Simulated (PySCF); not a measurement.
Atom-mapped SMILES (the numbers label the heavy atoms): `[F:1][c:2]1[cH:3][cH:4][cH:5][c:6]([F:7])[cH:8]1`. Each H is labelled by its parent atom.

Theoretical values (PySCF 2.14.0 with density-fitted response routines): geometry from GFN2-xTB, σ from GIAO-PBE0/pcSseg-1. Averaged over atoms made equivalent by symmetry, fast rotation or ring inversion, a single conformation, relativity neglected, isolated molecule.

Shifts are taken against calculated references (same method and geometry level): $^{13}$C (186.93 ppm), $^{1}$H (31.72 ppm) vs TMS; $^{19}$F (170.95 ppm) vs CFCl3.

| atoms | nucleus | count | Hirshfeld charge | δ (ppm) |
| --- | --- | --- | --- | --- |
| F1/F7 | $^{19}$F | 2 | -0.08 | -110.9 |
| H(C8) | $^{1}$H | 1 | 0.06 | 7.09 |
| H(C4) | $^{1}$H | 1 | 0.06 | 7.62 |
| H(C3)/H(C5) | $^{1}$H | 2 | 0.06 | ? |
| C3/C5 | $^{13}$C | 2 | -0.07 | ? |
| C8 | $^{13}$C | 1 | -0.08 | 109.9 |
| C4 | $^{13}$C | 1 | -0.04 | 136.4 |
| C2/C6 | $^{13}$C | 2 | 0.09 | 173.6 |

Fill in the missing shifts.

Results:


- C3/C5: 116.7 ppm, aromatic CH
- H(C3)/H(C5): 7.13 ppm, hydrogen on an aromatic CH; aromatic region

Shifts are as computed. Against solution values, carbons near 30 ppm lie about +3 ppm off and those near 130 ppm about +5 ppm. Of 1211 compounds with measured shifts, 218 miss one by over three times the rms of a fit or turn the order of signals round; such compounds aren't used in these exercises. Unscaled 19F shifts against computed CFCl3 carry errors that often reach 10 to 50 ppm.

Cost: the PBE0/pcSseg-1 NMR shielding run behind this (12 atoms in its input) took 21 s of wall time on one thread (processor not recorded).
